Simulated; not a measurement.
Relaxation of cis-Co(H2O)2(tfac)2 (C₁₀H₁₂CoF₆O₆) with UKS PBE-D4/def2-SVP.

```sh
$ dft run in.yaml --threads 2 --pin off --events-out ev --progress --plain --max-ram 22528MiB --backend cuda --devices 0, --max-vram 18GiB
```

```yaml
crystal:
  periodic: [false, false, false]
  atoms:
    - {symbol: Co, position_ang: [0.950256, 0.036446, 1.075452]}
    - {symbol: O, position_ang: [0.812418, -0.519097, 3.192177]}
    - {symbol: H, position_ang: [0.966249, -1.456879, 2.929203]}
    - {symbol: H, position_ang: [-0.161997, -0.478185, 3.277512]}
    - {symbol: O, position_ang: [3.045056, 0.683718, 1.168254]}
    - {symbol: H, position_ang: [2.743955, 1.616929, 1.268791]}
    - {symbol: H, position_ang: [3.253147, 0.632659, 0.212779]}
    - {symbol: O, position_ang: [-1.064868, -0.128717, 0.982257]}
    - {symbol: C, position_ang: [-1.788809, 0.754319, 0.410059]}
    - {symbol: C, position_ang: [-3.126341, 0.292798, -0.119441]}
    - {symbol: C, position_ang: [-1.403959, 2.111490, 0.206713]}
    - {symbol: C, position_ang: [-0.179073, 2.650814, 0.618152]}
    - {symbol: C, position_ang: [0.082240, 4.154012, 0.419248]}
    - {symbol: F, position_ang: [0.167123, 4.776163, 1.616693]}
    - {symbol: F, position_ang: [-0.883623, 4.770071, -0.297220]}
    - {symbol: F, position_ang: [1.256964, 4.340132, -0.222945]}
    - {symbol: O, position_ang: [0.791743, 2.042175, 1.184050]}
    - {symbol: H, position_ang: [-3.496543, -0.561843, 0.477107]}
    - {symbol: H, position_ang: [-2.972537, -0.062522, -1.161415]}
    - {symbol: H, position_ang: [-3.880230, 1.101996, -0.146410]}
    - {symbol: H, position_ang: [-2.119269, 2.784330, -0.281509]}
    - {symbol: O, position_ang: [1.124352, -1.981837, 1.027505]}
    - {symbol: C, position_ang: [0.749823, -2.699889, 0.038157]}
    - {symbol: C, position_ang: [0.563468, -4.174177, 0.310439]}
    - {symbol: C, position_ang: [0.500423, -2.191422, -1.265805]}
    - {symbol: C, position_ang: [0.680951, -0.849142, -1.638507]}
    - {symbol: C, position_ang: [0.255623, -0.421060, -3.055695]}
    - {symbol: F, position_ang: [-0.898867, 0.293103, -2.973302]}
    - {symbol: F, position_ang: [0.026418, -1.465675, -3.883758]}
    - {symbol: F, position_ang: [1.183772, 0.366652, -3.627386]}
    - {symbol: O, position_ang: [1.112333, 0.119857, -0.930921]}
    - {symbol: H, position_ang: [-0.237230, -4.306708, 1.068348]}
    - {symbol: H, position_ang: [1.492025, -4.589389, 0.753367]}
    - {symbol: H, position_ang: [0.300422, -4.750354, -0.595403]}
    - {symbol: H, position_ang: [0.154575, -2.890768, -2.036524]}
basis:
  gaussian: {orbitals: def2-SVP}
magnetization: {spin_polarized: true, initial_magnetization: 1}
hamiltonian: {xc: pbe, dispersion: d4}
scf: {lower_state_search: "off"}
output: {orbitals: {seedname: orbitals}}
relax: {f_tol: 0.03, max_steps: 70}
```

It took 81 s on 2 threads of AMD EPYC 7R13 on a shared host and a share (18 GiB) of an NVIDIA H100 80GB HBM3, peak host memory 1.1 GiB.

Positions (Å) and forces (eV/Å) at steps 1, 2, 3, 4, 5, 6, 7, 8 of 13:

```xyz
35
step=1 energy=-76699.5289 eV
Co    0.950    0.036    1.075   -0.104    0.036   -0.054
O     0.812   -0.519    3.192   -0.032    0.074   -0.098
H     0.966   -1.457    2.929   -0.009    0.040   -0.009
H    -0.162   -0.478    3.278    0.010    0.006   -0.014
O     3.045    0.684    1.168   -0.114   -0.099   -0.039
H     2.744    1.617    1.269   -0.009   -0.031   -0.008
H     3.253    0.633    0.213   -0.018   -0.009    0.002
O    -1.065   -0.129    0.982    0.181   -0.091   -0.132
C    -1.789    0.754    0.410    0.114   -0.056    0.092
C    -3.126    0.293   -0.119    0.002   -0.009    0.025
C    -1.404    2.111    0.207    0.079    0.122   -0.025
C    -0.179    2.651    0.618   -0.371   -0.115   -0.114
C     0.082    4.154    0.419    0.023    0.010    0.058
F     0.167    4.776    1.617    0.004    0.006   -0.001
F    -0.884    4.770   -0.297    0.031   -0.058    0.028
F     1.257    4.340   -0.223   -0.011   -0.006    0.001
O     0.792    2.042    1.184    0.384   -0.878   -0.037
H    -3.497   -0.562    0.477   -0.005    0.000   -0.002
H    -2.973   -0.063   -1.161    0.006    0.001    0.001
H    -3.880    1.102   -0.146    0.002    0.000    0.006
H    -2.119    2.784   -0.282    0.015    0.000   -0.012
O     1.124   -1.982    1.028   -0.109    0.849    0.334
C     0.750   -2.700    0.038   -0.066    0.120   -0.427
C     0.563   -4.174    0.310    0.061    0.027    0.086
C     0.500   -2.191   -1.266   -0.024   -0.139    0.098
C     0.681   -0.849   -1.639    0.093    0.106    0.080
C     0.256   -0.421   -3.056    0.022   -0.001    0.049
F    -0.899    0.293   -2.973   -0.011    0.007   -0.008
F     0.026   -1.466   -3.884    0.000   -0.002   -0.006
F     1.184    0.367   -3.627   -0.001    0.007   -0.012
O     1.112    0.120   -0.931   -0.143    0.063    0.130
H    -0.237   -4.307    1.068    0.007    0.001   -0.006
H     1.492   -4.589    0.753   -0.007   -0.013   -0.003
H     0.300   -4.750   -0.595    0.013    0.038    0.004
H     0.155   -2.891   -2.037   -0.010   -0.005    0.014
35
step=2 energy=-76699.6541 eV
Co    0.943    0.036    1.073   -0.096   -0.002   -0.042
O     0.770   -0.456    3.190   -0.010    0.051   -0.057
H     0.924   -1.399    2.945   -0.023    0.022    0.027
H    -0.206   -0.409    3.253    0.016   -0.005   -0.012
O     3.043    0.613    1.134   -0.084   -0.067   -0.005
H     2.763    1.553    1.236    0.032   -0.018   -0.018
H     3.228    0.552    0.174   -0.020    0.002    0.009
O    -1.052   -0.178    0.946    0.141   -0.002   -0.038
C    -1.778    0.717    0.397    0.017   -0.023    0.019
C    -3.124    0.269   -0.121    0.003   -0.004    0.002
C    -1.389    2.075    0.202    0.054    0.058    0.022
C    -0.164    2.608    0.615   -0.241    0.015   -0.118
C     0.098    4.112    0.430    0.010   -0.031    0.028
F     0.186    4.728    1.631    0.005   -0.005   -0.003
F    -0.870    4.730   -0.280    0.012   -0.013    0.017
F     1.271    4.303   -0.215   -0.004    0.005    0.010
O     0.819    1.997    1.163    0.240   -0.756   -0.002
H    -3.493   -0.590    0.470   -0.003    0.000   -0.002
H    -2.984   -0.074   -1.169   -0.006    0.001    0.004
H    -3.873    1.083   -0.129    0.006   -0.008    0.005
H    -2.103    2.754   -0.280    0.009   -0.001    0.013
O     1.092   -1.937    1.051   -0.041    0.751    0.205
C     0.744   -2.656    0.050   -0.053   -0.002   -0.300
C     0.584   -4.133    0.324    0.022    0.025    0.049
C     0.497   -2.155   -1.255    0.028   -0.088    0.089
C     0.670   -0.812   -1.630   -0.010    0.068   -0.020
C     0.247   -0.390   -3.050    0.011   -0.012    0.043
F    -0.912    0.319   -2.973   -0.008    0.006   -0.009
F     0.025   -1.438   -3.876    0.002   -0.005   -0.002
F     1.172    0.401   -3.622    0.005    0.013   -0.011
O     1.081    0.164   -0.922   -0.037    0.012    0.090
H    -0.223   -4.281    1.072    0.008   -0.002   -0.005
H     1.514   -4.535    0.775   -0.003    0.004   -0.007
H     0.340   -4.710   -0.586    0.008    0.012    0.006
H     0.160   -2.860   -2.024    0.011   -0.002    0.012
35
step=3 energy=-76699.7400 eV
Co    0.900    0.030    1.037    0.101    0.071    0.094
O     0.697   -0.340    3.182   -0.013   -0.088   -0.057
H     0.832   -1.300    2.997   -0.024    0.137    0.051
H    -0.279   -0.268    3.221    0.029   -0.012   -0.008
O     3.021    0.464    1.086   -0.096    0.127   -0.018
H     2.822    1.429    1.174    0.069   -0.200   -0.030
H     3.178    0.371    0.123   -0.013    0.024    0.039
O    -1.069   -0.239    0.896    0.117    0.038   -0.005
C    -1.801    0.673    0.389   -0.087    0.055   -0.087
C    -3.161    0.248   -0.115    0.009    0.009    0.009
C    -1.395    2.028    0.220   -0.053   -0.059    0.046
C    -0.146    2.513    0.608    0.054    0.251    0.068
C     0.143    4.017    0.470    0.021   -0.098   -0.001
F     0.250    4.600    1.686    0.003   -0.024    0.004
F    -0.823    4.667   -0.215    0.011    0.012    0.020
F     1.312    4.210   -0.180    0.011    0.007    0.014
O     0.847    1.862    1.109   -0.225    0.540   -0.105
H    -3.525   -0.624    0.460   -0.008    0.001   -0.003
H    -3.045   -0.069   -1.175   -0.003    0.009    0.024
H    -3.903    1.068   -0.085    0.009   -0.017    0.002
H    -2.109    2.740   -0.215    0.044   -0.029    0.014
O     1.039   -1.799    1.062   -0.024   -0.643   -0.195
C     0.758   -2.556    0.054   -0.024   -0.169    0.045
C     0.643   -4.030    0.369    0.050    0.045    0.013
C     0.529   -2.104   -1.266    0.051    0.025    0.016
C     0.660   -0.760   -1.661   -0.014   -0.008   -0.137
C     0.241   -0.359   -3.085   -0.024   -0.010    0.022
F    -0.928    0.336   -3.023    0.015   -0.014   -0.004
F     0.038   -1.418   -3.902    0.011   -0.005    0.017
F     1.159    0.440   -3.659    0.005    0.009   -0.012
O     1.036    0.228   -0.952   -0.021   -0.056    0.093
H    -0.179   -4.188    1.100    0.016    0.006   -0.003
H     1.576   -4.390    0.851   -0.021    0.009   -0.009
H     0.442   -4.638   -0.533    0.018    0.030    0.037
H     0.240   -2.841   -2.026    0.008    0.030    0.045
35
step=4 energy=-76699.6340 eV rejected
Co    0.875    0.031    0.998   -0.603    0.110   -0.302
O     0.684   -0.186    3.088   -0.170   -0.617    0.383
H     0.760   -1.172    3.084    0.147    0.291   -0.042
H    -0.280   -0.078    3.229    0.030    0.171   -0.056
O     2.903    0.303    1.084    0.620    0.720   -0.241
H     2.939    1.291    1.142   -0.166   -0.280    0.278
H     3.206    0.193    0.156   -0.133   -0.307    0.045
O    -1.073   -0.166    0.833   -0.132   -0.235   -0.012
C    -1.845    0.741    0.371    0.245    0.038    0.363
C    -3.207    0.291   -0.088   -0.005    0.007   -0.126
C    -1.473    2.111    0.276   -0.005    0.112   -0.235
C    -0.222    2.593    0.664   -0.055   -0.474   -0.388
C     0.132    4.065    0.547   -0.181    0.332    0.044
F     0.269    4.606    1.780    0.043    0.107    0.052
F    -0.824    4.758   -0.107   -0.004    0.163   -0.050
F     1.302    4.247   -0.107   -0.122   -0.087    0.037
O     0.762    1.909    1.101    0.801   -0.494    0.256
H    -3.538   -0.599    0.479    0.046    0.017    0.023
H    -3.117   -0.005   -1.153   -0.032   -0.041   -0.090
H    -3.964    1.092   -0.023   -0.053    0.055    0.008
H    -2.157    2.819   -0.194   -0.250    0.126    0.052
O     1.030   -1.853    0.983    0.017    0.678    0.861
C     0.775   -2.622   -0.003    0.339    0.198   -0.212
C     0.729   -4.074    0.366   -0.271   -0.219   -0.179
C     0.592   -2.169   -1.328   -0.172   -0.239   -0.096
C     0.701   -0.823   -1.721   -0.228    0.078    0.409
C     0.266   -0.415   -3.131    0.018   -0.047    0.005
F    -0.917    0.254   -3.067    0.013   -0.001    0.011
F     0.085   -1.478   -3.948    0.005   -0.002   -0.102
F     1.166    0.406   -3.704   -0.008    0.001   -0.039
O     1.020    0.161   -0.979    0.184    0.194   -0.354
H    -0.084   -4.238    1.101   -0.048   -0.033    0.006
H     1.667   -4.386    0.863    0.116    0.053   -0.010
H     0.555   -4.705   -0.518   -0.030   -0.212   -0.088
H     0.282   -2.901   -2.075    0.042   -0.164   -0.209
35
step=5 energy=-76699.7677 eV
Co    0.883    0.035    1.018   -0.075    0.028   -0.014
O     0.678   -0.300    3.160   -0.069    0.689    0.120
H     0.801   -1.251    3.040    0.169   -0.760   -0.112
H    -0.293   -0.225    3.229   -0.093    0.072   -0.011
O     2.982    0.414    1.083    0.096   -0.756   -0.039
H     2.875    1.370    1.169   -0.133    0.866    0.192
H     3.190    0.326    0.133   -0.003   -0.126   -0.137
O    -1.070   -0.197    0.862    0.010   -0.005    0.003
C    -1.820    0.722    0.386    0.067    0.038   -0.052
C    -3.179    0.292   -0.108   -0.014   -0.005    0.018
C    -1.427    2.085    0.245   -0.006    0.002    0.028
C    -0.172    2.569    0.620   -0.009   -0.063    0.036
C     0.131    4.066    0.509    0.015    0.043   -0.008
F     0.257    4.621    1.737   -0.014   -0.014   -0.009
F    -0.832    4.742   -0.154    0.004    0.004    0.027
F     1.298    4.261   -0.146   -0.011    0.005    0.004
O     0.824    1.903    1.087    0.065   -0.039   -0.047
H    -3.529   -0.591    0.459   -0.005    0.003   -0.002
H    -3.074   -0.012   -1.172    0.006    0.002    0.002
H    -3.929    1.103   -0.059   -0.002    0.002    0.002
H    -2.148    2.801   -0.167   -0.015   -0.003   -0.005
O     1.022   -1.838    1.040   -0.005   -0.002    0.035
C     0.778   -2.603    0.033   -0.050    0.089    0.013
C     0.690   -4.073    0.359    0.022   -0.022   -0.009
C     0.562   -2.153   -1.291    0.023   -0.034    0.006
C     0.666   -0.806   -1.685    0.047    0.026    0.057
C     0.244   -0.411   -3.108   -0.035    0.001    0.003
F    -0.933    0.270   -3.050    0.000   -0.006   -0.005
F     0.055   -1.474   -3.923    0.012   -0.004   -0.004
F     1.153    0.398   -3.684    0.002   -0.008   -0.006
O     1.023    0.187   -0.972   -0.011   -0.008   -0.074
H    -0.133   -4.240    1.085    0.005    0.001   -0.001
H     1.626   -4.406    0.853    0.005   -0.005    0.002
H     0.512   -4.694   -0.536    0.005   -0.003   -0.004
H     0.291   -2.895   -2.051   -0.003   -0.007   -0.012
35
step=6 energy=-76699.7917 eV
Co    0.868    0.039    1.010   -0.041    0.030   -0.004
O     0.662   -0.284    3.162   -0.041    0.127    0.076
H     0.816   -1.243    3.039    0.051   -0.169   -0.036
H    -0.314   -0.236    3.219   -0.007    0.031   -0.015
O     2.964    0.385    1.057    0.008   -0.115   -0.075
H     2.878    1.350    1.205   -0.031    0.150    0.065
H     3.103    0.343    0.087   -0.015   -0.052    0.016
O    -1.067   -0.188    0.844    0.019   -0.022   -0.010
C    -1.816    0.737    0.378   -0.022    0.071   -0.016
C    -3.180    0.311   -0.110    0.011   -0.003    0.000
C    -1.425    2.100    0.253   -0.016   -0.025    0.002
C    -0.166    2.578    0.622    0.038   -0.017    0.022
C     0.134    4.078    0.532    0.004    0.041   -0.007
F     0.266    4.613    1.768   -0.004   -0.014   -0.008
F    -0.837    4.762   -0.111    0.005    0.001    0.021
F     1.294    4.288   -0.129   -0.015   -0.002    0.012
O     0.836    1.906    1.066    0.006   -0.031   -0.026
H    -3.532   -0.571    0.457    0.004    0.007    0.000
H    -3.081    0.010   -1.175    0.002   -0.001    0.005
H    -3.926    1.126   -0.055    0.003    0.000    0.004
H    -2.149    2.821   -0.146   -0.005   -0.003    0.007
O     0.996   -1.836    1.047    0.005   -0.005    0.004
C     0.775   -2.606    0.038    0.019    0.034    0.034
C     0.709   -4.077    0.365   -0.013   -0.018   -0.002
C     0.576   -2.165   -1.292    0.004   -0.002    0.001
C     0.675   -0.820   -1.695    0.006    0.035    0.052
C     0.245   -0.437   -3.119   -0.016   -0.011   -0.023
F    -0.936    0.235   -3.064    0.006   -0.008    0.006
F     0.064   -1.507   -3.928    0.008   -0.006   -0.006
F     1.147    0.375   -3.703   -0.006   -0.008    0.002
O     1.027    0.179   -0.990    0.017   -0.002   -0.090
H    -0.115   -4.257    1.086    0.009   -0.006    0.003
H     1.648   -4.395    0.864    0.000    0.004   -0.001
H     0.546   -4.701   -0.532    0.005   -0.003    0.001
H     0.316   -2.914   -2.049    0.001   -0.009   -0.010
35
step=7 energy=-76699.7987 eV
Co    0.863    0.049    1.004   -0.113   -0.032    0.015
O     0.646   -0.283    3.172   -0.031    0.041    0.051
H     0.805   -1.242    3.036    0.024   -0.065   -0.030
H    -0.330   -0.239    3.221    0.008    0.018   -0.016
O     2.945    0.372    1.047   -0.021   -0.044   -0.036
H     2.875    1.340    1.194   -0.008    0.070    0.040
H     3.056    0.323    0.073    0.011   -0.034   -0.011
O    -1.061   -0.183    0.824    0.087   -0.021   -0.001
C    -1.815    0.747    0.376   -0.013    0.091   -0.034
C    -3.182    0.322   -0.105    0.015   -0.002    0.002
C    -1.428    2.112    0.262   -0.014   -0.042    0.011
C    -0.166    2.587    0.626    0.045    0.010    0.010
C     0.133    4.088    0.549   -0.007    0.019    0.002
F     0.274    4.610    1.790    0.003   -0.009   -0.007
F    -0.843    4.778   -0.079    0.005    0.001    0.016
F     1.288    4.305   -0.117   -0.009    0.007    0.010
O     0.841    1.910    1.054   -0.036    0.006   -0.029
H    -3.531   -0.561    0.463    0.000    0.006    0.000
H    -3.089    0.020   -1.171    0.005   -0.003    0.004
H    -3.927    1.137   -0.047    0.002   -0.001    0.006
H    -2.157    2.835   -0.123    0.003   -0.001    0.010
O     0.992   -1.830    1.046    0.015   -0.017   -0.001
C     0.780   -2.603    0.039    0.021    0.004    0.034
C     0.719   -4.075    0.370   -0.013   -0.006   -0.003
C     0.587   -2.171   -1.295    0.005    0.006   -0.002
C     0.689   -0.829   -1.709    0.009    0.040    0.049
C     0.252   -0.456   -3.134   -0.010   -0.018   -0.031
F    -0.930    0.213   -3.078    0.004   -0.008    0.009
F     0.071   -1.532   -3.935    0.003   -0.006   -0.009
F     1.150    0.354   -3.727   -0.008   -0.010    0.008
O     1.049    0.173   -1.013    0.011    0.005   -0.064
H    -0.103   -4.258    1.092    0.008   -0.002    0.004
H     1.660   -4.388    0.868   -0.003    0.008   -0.002
H     0.558   -4.701   -0.526    0.004   -0.002    0.002
H     0.329   -2.925   -2.048   -0.003   -0.008   -0.007
35
step=8 energy=-76699.8021 eV
Co    0.828    0.083    0.976    0.025   -0.124   -0.040
O     0.570   -0.282    3.204   -0.002   -0.265   -0.102
H     0.749   -1.236    3.012   -0.061    0.280    0.023
H    -0.409   -0.253    3.216    0.060   -0.014   -0.006
O     2.856    0.313    1.001    0.041    0.392   -0.028
H     2.874    1.295    1.147    0.005   -0.428   -0.116
H     2.891    0.236    0.016    0.065    0.067    0.121
O    -1.021   -0.150    0.728   -0.143    0.115   -0.011
C    -1.803    0.799    0.351   -0.002    0.062    0.042
C    -3.180    0.370   -0.093    0.055   -0.021   -0.045
C    -1.439    2.172    0.299   -0.019   -0.086    0.020
C    -0.165    2.636    0.643    0.121    0.062    0.011
C     0.128    4.141    0.634   -0.037   -0.007    0.036
F     0.302    4.596    1.900    0.009   -0.028   -0.113
F    -0.870    4.862    0.073    0.069   -0.062    0.046
F     1.262    4.394   -0.054   -0.029    0.033    0.041
O     0.855    1.936    1.001   -0.228    0.169   -0.018
H    -3.511   -0.513    0.485   -0.002    0.007    0.000
H    -3.115    0.064   -1.160   -0.011   -0.007    0.006
H    -3.925    1.184   -0.013    0.013   -0.003    0.006
H    -2.192    2.907   -0.021    0.071   -0.062    0.032
O     0.977   -1.809    1.041    0.013   -0.071   -0.038
C     0.807   -2.601    0.042   -0.015   -0.067    0.037
C     0.767   -4.072    0.393    0.012    0.028   -0.009
C     0.638   -2.202   -1.306    0.005    0.070   -0.004
C     0.740   -0.872   -1.763    0.013   -0.010    0.057
C     0.271   -0.548   -3.194    0.036   -0.003   -0.050
F    -0.921    0.104   -3.134    0.002   -0.016    0.012
F     0.093   -1.650   -3.962    0.002    0.031    0.025
F     1.145    0.260   -3.826   -0.039   -0.044    0.032
O     1.126    0.149   -1.111   -0.010   -0.026    0.018
H    -0.046   -4.262    1.123    0.002    0.012    0.003
H     1.717   -4.361    0.889   -0.017    0.010   -0.006
H     0.616   -4.712   -0.495    0.001    0.002    0.010
H     0.385   -2.977   -2.040   -0.002    0.006    0.008
```

The name describes the quartet; other states may take another shape. At PBE-D4/def2-SVP a quartet of charge 0 lies 0.07 eV below the doublet, each at its own geometry.
